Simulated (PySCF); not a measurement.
Compound: C7H6S.
Atom-mapped SMILES: `[CH3:1][C:2]#[C:3][c:4]1[cH:5][cH:6][cH:7][s:8]1` (hydrogens: H9, H10, H11 on C1; H12 on C5; H13 on C6; H14 on C7)

Structure used (GFN2-xTB), in Å, numbered top down from 1:
```xyz
14
C7H6S angstrom
C     -3.462   -0.084    0.141
C     -2.020   -0.014    0.134
C     -0.817    0.034    0.108
C      0.579    0.104    0.104
C      1.450   -0.468   -0.783
C      2.799   -0.189   -0.485
C      2.943    0.589    0.619
S      1.433    1.005    1.329
H     -3.786   -1.124    0.191
H     -3.863    0.365   -0.767
H     -3.855    0.451    1.005
H      1.127   -1.067   -1.616
H      3.624   -0.553   -1.070
H      3.847    0.951    1.068
```

Computed with wB97X-D/def2-SVPD in PySCF (dipole) on a GFN2-xTB geometry, gas phase.

Take the most abundant isotopes and a rigid rotor. 

What are A, B and C (MHz)?

Ia = 96.90, Ib = 544.00, Ic = 637.74 u·Å²; 505379 MHz·u·Å²/I gives A = 5215, B = 929.0, C = 792.5 MHz.

Classify the top.

A near-prolate asymmetric top: κ = (2 × 929.0 − 5215 − 792.5)/(5215 − 792.5) = -0.94.

Is it planar, by Δ = Ic − Ia − Ib?

Not planar: Δ = Ic − Ia − Ib = -3.17 u·Å². For a rigid frame Δ = −2 Σ m c², so Σ m c² = 1.58 u·Å² lies off the ab plane, practically all of it from hydrogen. The atom farthest from that plane is 0.91 Å away.

Give the other two planar moments, Paa and Pbb, and the rms extents of the mass along the axes.

Paa = Σ m a² = (Ib + Ic − Ia)/2 = 542.42 and Pbb = Σ m b² = (Ia + Ic − Ib)/2 = 95.32 u·Å². With the mass M = 122.02 u, the rms extents √(P/M) along a, b and c are 2.11, 0.88, 0.11 Å.

Which lines would a microwave search look for?

The dipole components are |μa| = 0.51 D, |μb| = 0.53 D, |μc| = 0.00 D. Intensities carry the squares of the components, which stand as 0.94 : 1.00 : 0.00 (a : b : c). Some lines, for components of 0.1 D or more:

```json
{"type": "a", "branch": "R", "J(Ka,Kc)": "1(0,1) ← 0(0,0)", "MHz": "1721", "lower level (cm⁻¹)": "0.000"}
{"type": "a", "branch": "Q", "J(Ka,Kc)": "5(1,4) ← 5(1,5)", "MHz": "2047", "lower level (cm⁻¹)": "0.972"}
{"type": "a", "branch": "R", "J(Ka,Kc)": "2(0,2) ← 1(0,1)", "MHz": "3440", "lower level (cm⁻¹)": "0.057"}
{"type": "b", "branch": "Q", "J(Ka,Kc)": "3(1,2) ← 3(0,3)", "MHz": "4778", "lower level (cm⁻¹)": "0.344"}
{"type": "a", "branch": "R", "J(Ka,Kc)": "3(2,1) ← 2(2,0)", "MHz": "5177", "lower level (cm⁻¹)": "0.753"}
{"type": "b", "branch": "Q", "J(Ka,Kc)": "5(1,4) ← 5(0,5)", "MHz": "5467", "lower level (cm⁻¹)": "0.858"}
{"type": "b", "branch": "Q", "J(Ka,Kc)": "5(2,3) ← 5(1,4)", "MHz": "12165", "lower level (cm⁻¹)": "1.040"}
{"type": "b", "branch": "Q", "J(Ka,Kc)": "4(2,2) ← 4(1,3)", "MHz": "12435", "lower level (cm⁻¹)": "0.742"}
{"type": "b", "branch": "Q", "J(Ka,Kc)": "2(2,0) ← 2(1,1)", "MHz": "12862", "lower level (cm⁻¹)": "0.324"}
{"type": "b", "branch": "Q", "J(Ka,Kc)": "2(2,1) ← 2(1,2)", "MHz": "13269", "lower level (cm⁻¹)": "0.311"}
{"type": "b", "branch": "Q", "J(Ka,Kc)": "4(2,3) ← 4(1,4)", "MHz": "13752", "lower level (cm⁻¹)": "0.696"}
{"type": "b", "branch": "R", "J(Ka,Kc)": "5(2,4) ← 4(1,3)", "MHz": "20987", "lower level (cm⁻¹)": "0.742"}
{"type": "b", "branch": "Q", "J(Ka,Kc)": "3(3,0) ← 3(2,1)", "MHz": "21759", "lower level (cm⁻¹)": "0.926"}
{"type": "b", "branch": "Q", "J(Ka,Kc)": "5(4,1) ← 5(3,2)", "MHz": "30472", "lower level (cm⁻¹)": "2.169"}
```

Stationary, but not proved a minimum. Zero-point vibration and centrifugal distortion are left out. A rigid rotor knows nothing of internal rotation, which can split or shift real lines.

The TDDFT wB97X-D/def2-SVPD run behind this (14 atoms in its input) took 32 s on one thread (processor not recorded).
